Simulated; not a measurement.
Computed with an electronic-structure code on PBE0-D4/def2-TZVP structures; ΔE is electronic, products minus reactants. CCSD(T)/CBS is the MP2 limit (def2-TZVPP, def2-QZVPP) plus CCSD(T) − MP2 in def2-TZVPP, frozen cores. This one scheme is used for every species. Functionals use def2-TZVPP. For Br outer-core shells are correlated without core-valence functions, which leaves a few kJ/mol of doubt a bond. Scalar relativity is left out up to krypton. Each species was taken in one conformer, which may not be the lowest.

Consider the substitution at a C–Br bond: `BrC1CCCC1` + NH₃ → `NC1CCCC1` + HBr.

```tsv
level	ΔE (kJ/mol)
ωB97X-V	22.6
ωB97M-V	24.2
```

Problem. What does CCSD(T)/CBS give? (Best estimate.)

Solution. The program gave: +29.6 kJ/mol. The listed levels differ from it by -7.0, -5.4 kJ/mol.

Largest T1 diagnostic among the species: 0.009.

At CCSD(T), def2-SVP lies −28.0 kJ/mol from the extrapolated value and def2-TZVPP −2.6 kJ/mol. Leaving LDA and LC-ωPBE aside and taking each functional with its dispersion term where it has one, the values, not all of them listed here, spread over 7.7 kJ/mol, from CAM-B3LYP-D4 to BLYP-D4. LDA lies −9.6 kJ/mol from PBE without D4.

CCSD(T)/CBS has its own doubt, a few kJ/mol and more with outer-core shells, so smaller differences from it don't rank the levels.

Wall times of runs on species here (2 to 17 atoms): PBE0-D4/def2-TZVPP single point (4 runs), 0.46 to 6 s each on 2 threads, plus one NVIDIA H100 GPU for 2 of the runs; PBE0-D4/def2-TZVP relaxation (4 runs), 2.4 to 27 s each on 2 threads, plus one NVIDIA H100 GPU for 2 of the runs. The processor was AMD EPYC 7R13. The hosts and some GPUs were shared, and the program was a development build.
